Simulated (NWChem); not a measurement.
# AlNH$_{5}$Cl; SMILES of its parts N.[AlH2][Cl]

```xyz
8

Al    -0.8194    -0.4295     0.0000
H     -1.4911    -0.8317     1.3903
H     -1.4911    -0.8317    -1.3903
Cl     0.2583     1.4377     0.0000
N      0.8315    -1.6565     0.0000
H      1.4117    -1.4738    -0.8213
H      0.5990    -2.6514     0.0000
H      1.4117    -1.4738     0.8213
```
Atoms are numbered in this order, from 1.

Computed with NWChem. Pople sets run with spherical d functions. Coordinates come from a PBE0/def2-SVP optimisation. Ions are spin-unrestricted doublets at the neutral geometry; other ion states weren't tried. Functional: LC-ωPBE (HJS hole) with 6-31G*; rows give the range parameter ω in 1/bohr.

For range parameter (1/bohr) 0.35:

```yaml
vertical ionisation energy, ΔSCF (eV): 10.16
"−ε(HOMO) (eV)": 9.98
```

Problem. Estimate the same quantities for range parameter (1/bohr) 0.10.

Solution. The vertical ionisation energy, ΔSCF (eV) comes out as 9.38 and the −ε(HOMO) (eV) comes out as 7.62.
